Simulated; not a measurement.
Neutral bohrium, configuration [Rn] 5f14 7s2 6d(up 4, down 1) (spins set by hand, not the high-spin state).

Calculated with a radial shooting solver on a logarithmic mesh with Libxc functionals: scalar-relativistic Kohn-Sham, PBE, spin-polarised, spherical densities, finite nucleus; Fermi nuclear charge, rms radius 5.97 fm (estimated from 0.836 A^(1/3) + 0.57 fm).

Energy parts (eV):
| part | energy |
|---|---|
| total | -1128724.20 |
| kinetic | 1439556.69 |
| electron-nucleus | -2959538.17 |
| Hartree | 408270.55 |
| exchange-correlation | -17013.26 |

Orbitals (lengths in bohr, moments of r in powers of bohr):
1s up: occ. 1; eigenvalue (eV) -169863.9; <1/r> 166.8; <r^2> 0.0001649; <r^4> 8.308e-08
1s down: occ. 1; eigenvalue (eV) -169863.9; <1/r> 166.8; <r^2> 0.0001649; <r^4> 8.308e-08
2s up: occ. 1; eigenvalue (eV) -33816.64; <1/r> 39.42; <r^2> 0.002412; <r^4> 0.00001044
2s down: occ. 1; eigenvalue (eV) -33816.57; <1/r> 39.42; <r^2> 0.002412; <r^4> 0.00001044
2p up: occ. 3; eigenvalue (eV) -26210.63; <1/r> 29.47; <r^2> 0.002397; <r^4> 0.00001160
2p down: occ. 3; eigenvalue (eV) -26210.57; <1/r> 29.47; <r^2> 0.002397; <r^4> 0.00001160
3s up: occ. 1; eigenvalue (eV) -8939.746; <1/r> 14.21; <r^2> 0.01559; <r^4> 0.0003689
3s down: occ. 1; eigenvalue (eV) -8939.726; <1/r> 14.21; <r^2> 0.01559; <r^4> 0.0003689
3p up: occ. 3; eigenvalue (eV) -6895.039; <1/r> 11.50; <r^2> 0.01808; <r^4> 0.0005119
3p down: occ. 3; eigenvalue (eV) -6895.019; <1/r> 11.50; <r^2> 0.01808; <r^4> 0.0005119
3d up: occ. 5; eigenvalue (eV) -5528.213; <1/r> 10.43; <r^2> 0.01533; <r^4> 0.0004075
3d down: occ. 5; eigenvalue (eV) -5528.171; <1/r> 10.43; <r^2> 0.01533; <r^4> 0.0004075
4s up: occ. 1; eigenvalue (eV) -2480.281; <1/r> 6.228; <r^2> 0.06995; <r^4> 0.006968
4s down: occ. 1; eigenvalue (eV) -2480.230; <1/r> 6.228; <r^2> 0.06995; <r^4> 0.006968
4p up: occ. 3; eigenvalue (eV) -1817.141; <1/r> 5.191; <r^2> 0.08629; <r^4> 0.01076
4p down: occ. 3; eigenvalue (eV) -1817.096; <1/r> 5.191; <r^2> 0.08629; <r^4> 0.01076
4d up: occ. 5; eigenvalue (eV) -1296.328; <1/r> 4.662; <r^2> 0.09306; <r^4> 0.01311
4d down: occ. 5; eigenvalue (eV) -1296.273; <1/r> 4.662; <r^2> 0.09306; <r^4> 0.01311
4f up: occ. 7; eigenvalue (eV) -794.2992; <1/r> 4.313; <r^2> 0.08546; <r^4> 0.01239
4f down: occ. 7; eigenvalue (eV) -794.2475; <1/r> 4.313; <r^2> 0.08546; <r^4> 0.01239
5s up: occ. 1; eigenvalue (eV) -607.7333; <1/r> 2.926; <r^2> 0.2757; <r^4> 0.1056
5s down: occ. 1; eigenvalue (eV) -607.6065; <1/r> 2.926; <r^2> 0.2757; <r^4> 0.1056
5p up: occ. 3; eigenvalue (eV) -390.4319; <1/r> 2.433; <r^2> 0.3641; <r^4> 0.1872
5p down: occ. 3; eigenvalue (eV) -390.3252; <1/r> 2.433; <r^2> 0.3641; <r^4> 0.1871
5d up: occ. 5; eigenvalue (eV) -205.5279; <1/r> 2.063; <r^2> 0.4776; <r^4> 0.3378
5d down: occ. 5; eigenvalue (eV) -205.4261; <1/r> 2.063; <r^2> 0.4773; <r^4> 0.3370
5f up: occ. 7; eigenvalue (eV) -36.2141; <1/r> 1.572; <r^2> 0.8188; <r^4> 1.226
5f down: occ. 7; eigenvalue (eV) -35.9227; <1/r> 1.578; <r^2> 0.8092; <r^4> 1.187
6s up: occ. 1; eigenvalue (eV) -97.6260; <1/r> 1.279; <r^2> 1.240; <r^4> 2.186
6s down: occ. 1; eigenvalue (eV) -97.0237; <1/r> 1.284; <r^2> 1.230; <r^4> 2.149
6p up: occ. 3; eigenvalue (eV) -44.1793; <1/r> 0.9755; <r^2> 2.004; <r^4> 5.981
6p down: occ. 3; eigenvalue (eV) -42.9727; <1/r> 0.9831; <r^2> 1.980; <r^4> 5.844
6d up: occ. 4; eigenvalue (eV) -5.0596; <1/r> 0.5943; <r^2> 5.678; <r^4> 63.16
6d down: occ. 1; eigenvalue (eV) -3.4892; <1/r> 0.5815; <r^2> 6.259; <r^4> 84.35
7s up: occ. 1; eigenvalue (eV) -7.8013; <1/r> 0.4442; <r^2> 9.165; <r^4> 132.4
7s down: occ. 1; eigenvalue (eV) -6.5077; <1/r> 0.4280; <r^2> 9.932; <r^4> 160.2

The highest occupied level is 6d down at -3.489 eV. Summed over all electrons, <r^2> = 84.49 bohr^2, which gives a Langevin (diamagnetic) susceptibility term of -66.9 x 10^-6 cm^3/mol. The density falls to 0.001 e/bohr^3 at r = 4.71 bohr.

Time and hardware: the calculation behind this took 0.49 s of wall time on one thread (processor not recorded).
